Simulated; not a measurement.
Sb+, configuration [Kr] 4d10 5s2 5p2. Calculated with a radial shooting solver on a logarithmic mesh with Libxc functionals: scalar-relativistic Kohn-Sham, PBE, spin-polarised, spherical densities, point nucleus; open shells are filled with parallel spins first (spin-orbit coupling, left out, can overturn this in heavy ions).

Normalised radial functions P(r) = r R(r), r in bohr:

r	5s down	5p up
0.001145	0.0230	0.0004
0.001564	0.0300	0.0007
0.002137	0.0388	0.0012
0.002919	0.0496	0.0021
0.003988	0.0624	0.0036
0.005448	0.0765	0.0062
0.007383	0.0904	0.0104
0.01009	0.1018	0.0175
0.01378	0.1056	0.0288
0.01882	0.0950	0.0459
0.02572	0.0620	0.0696
0.03485	0.0038	0.0976
0.04762	-0.0767	0.1243
0.06505	-0.1510	0.1331
0.08887	-0.1684	0.1010
0.1214	-0.0794	0.0119
0.1659	0.1026	-0.1139
0.2248	0.2472	-0.1965
0.3071	0.1851	-0.1403
0.4195	-0.1142	0.0727
0.5732	-0.3789	0.2846
0.783	-0.2664	0.2668
1.07	0.2111	-0.0350
1.45	0.6586	-0.4188
1.981	0.7796	-0.6679
2.706	0.5669	-0.6476
3.697	0.2645	-0.4160
5.05	0.0736	-0.1751
6.899	0.0106	-0.0435
9.35	0.0007	-0.0057
12.77	0.0000	-0.0003
17.45	0.0000	0.0000

5s down: eigenvalue -19.755 eV, 4 radial nodes at r = 0.0354, 0.141, 0.378, 0.946 bohr, <r> = 2.15 bohr, 90 % of the charge inside 3.15 bohr. 5p up: eigenvalue -12.624 eV, 3 radial nodes at r = 0.125, 0.383, 1.04 bohr, <r> = 2.65 bohr, 90 % of the charge inside 3.93 bohr.

Time and hardware: the calculation behind this took 0.36 s (wall time) on one thread (processor not recorded).
